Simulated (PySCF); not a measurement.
Several orderings of computed values.

All species are isolated and taken at one optimised geometry, non-relativistic unless stated. Electronic properties by PySCF.

The conformers computed, where there is a choice (atom-mapped SMILES and torsion angles):
- `[O:1]=[CH:2][c:3]1[cH:4][p:5][c:6]2[cH:7][cH:8][cH:9][cH:10][c:11]2[cH:12]1`: O1–C2–C3–C4 180°
- `[CH2:1]=[CH:2][Si@H:3]([O:4][CH3:5])[SiH2:6][O:7][CH3:8]`: C1–C2–Si3–O4 135°, C2–Si3–O4–C5 57°, C2–Si3–Si6–O7 -67°, Si3–Si6–O7–C8 -179°
- `[CH3:1][C:2]#[C:3][PH:4][CH2:5][CH:6]([CH3:7])[CH3:8]`: C3–P4–C5–C6 -92°, P4–C5–C6–C7 60°
- `[CH3:1][CH2:2][S:3][c:4]1[cH:5][cH:6][c:7]([F:8])[cH:9][cH:10]1`: C1–C2–S3–C4 67°, C2–S3–C4–C5 -162°
- `[CH2:1]=[CH:2][c:3]1[cH:4][cH:5][cH:6][c:7]([C:8](=[O:9])[F:10])[cH:11]1`: C1–C2–C3–C4 180°, C6–C7–C8–O9 0°

The conformers of `CC(=O)C[SiH2]C[SiH2]O`, `C=CCP(CP)C1CC1` and `CP(C)PC1=CCCC1` aren't listed.

Task: Rank by dipole moment, highest first (PBE0/pcSseg-1 at GFN2-xTB geometries).
A. `CC#CPCC(C)C`
B. `C=C[Si@H](OC)[SiH2]OC`
C. `C=Cc1cccc(C(=O)F)c1`
D. `O=Cc1cpc2ccccc2c1`
E. `CCSc1ccc(F)cc1`

Result: C (4.10 D), D (2.68 D), E (2.13 D), A (1.58 D), B (0.45 D).

Task: Give the two extremes of that set in atomic units.

Result: `C=C[Si@H](OC)[SiH2]OC`: 0.18 au; `C=Cc1cccc(C(=O)F)c1`: 1.61 au.

Task: Rank by HOMO energy, lowest first (PBE0/pcSseg-1 at GFN2-xTB geometries).
A. `CC#CPCC(C)C`
B. `CC(=O)C[SiH2]C[SiH2]O`
C. `C=CCP(CP)C1CC1`
D. `[SiH2]([Si@@H](OC)C=C)OC`
E. `CCSC1=CC=C(F)C=C1`

Result: D (-7.61 eV), B (-7.24 eV), C (-6.81 eV), A (-6.57 eV), E (-6.13 eV).

Task: Rank by smallest rotational constant, highest first (GFN2-xTB).
A. `C=C[Si@H](OC)[SiH2]OC`
B. `O=Cc1cpc2ccccc2c1`
C. `CCSc1ccc(F)cc1`
D. `CC#CPCC(C)C`

Result: D (0.750 GHz), A (0.634 GHz), C (0.534 GHz), B (0.446 GHz).

Task: By how much do the two ends of that ranking differ?

Result: By 0.304 GHz, between `CC#CPCC(C)C` and `O=Cc1cpc2ccccc2c1`.

Task: Rank by HOMO–LUMO gap, highest first (PBE0/pcSseg-1 at GFN2-xTB geometries).
A. `C1C=C(CC1)PP(C)C`
B. `C=C[Si@H](OC)[SiH2]OC`
C. `CC#CPCC(C)C`
D. `C=CC1=CC(C(=O)F)=CC=C1`

Result: B (7.22 eV), C (6.86 eV), A (5.91 eV), D (5.17 eV).

Timing: 8 timed runs behind this (PBE0/pcSseg-1 NMR shielding; inputs of 18 to 23 atoms) took 41 s to 2.7 min of wall time each (median 78 s), on one thread of various Arm Neoverse and Intel Xeon processors (where recorded). Some hosts were shared with other jobs, which can slow a run.
